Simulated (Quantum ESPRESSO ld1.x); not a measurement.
Task: The mean radii <r> (bohr) of the occupied orbitals of an atom or ion are listed with their occupations. All-electron calculation, scalar-relativistic Kohn-Sham, LDA (Slater exchange, VWN5 correlation), spin-polarised, spherical densities, point nucleus. Program: ld1.x of Quantum ESPRESSO 7.5.

| orbital | occ. | <r> |
|---|---|---|
| 1s down | 1 | 0.01158 |
| 1s up | 1 | 0.01158 |
| 2s up | 1 | 0.04859 |
| 2s down | 1 | 0.04859 |
| 2p up | 3 | 0.04693 |
| 2p down | 3 | 0.04693 |
| 3s down | 1 | 0.1259 |
| 3s up | 1 | 0.1259 |
| 3p down | 3 | 0.1329 |
| 3p up | 3 | 0.1329 |
| 3d up | 5 | 0.1216 |
| 3d down | 5 | 0.1216 |
| 4s up | 1 | 0.2699 |
| 4s down | 1 | 0.2699 |
| 4p up | 3 | 0.2962 |
| 4p down | 3 | 0.2962 |
| 4d up | 5 | 0.3058 |
| 4d down | 5 | 0.3058 |
| 4f up | 7 | 0.2946 |
| 4f down | 7 | 0.2946 |
| 5s up | 1 | 0.5442 |
| 5s down | 1 | 0.5442 |
| 5p down | 3 | 0.6210 |
| 5p up | 3 | 0.6210 |
| 5d down | 5 | 0.7159 |
| 5d up | 5 | 0.7160 |
| 6s up | 1 | 1.204 |
| 6s down | 1 | 1.202 |
| 6p up | 3 | 1.568 |
| 6p down | 3 | 1.562 |
| 5f up | 7 | 1.061 |
| 5f down | 7 | 1.055 |
| 6d up | 1 | 3.095 |

Name the element and its charge. Open shells, if any, are filled with parallel spins first.

Result: Z = 102, nobelium, charge +1: No+ in [Rn] 5f14 6d1. The 1s radius gives Z: for a bare nucleus <r> = (2 gamma + 1)/(2Z) with gamma = sqrt(1 - (Z/c)^2), 0.01145 bohr for Z = 102, and screening makes it slightly larger (0.01158 here). The occupations add up to 101, and the charge is Z minus that.

Cost: the run behind this took 1.2 s on one thread of Intel Xeon at 2.6 GHz. The host was shared with other jobs.
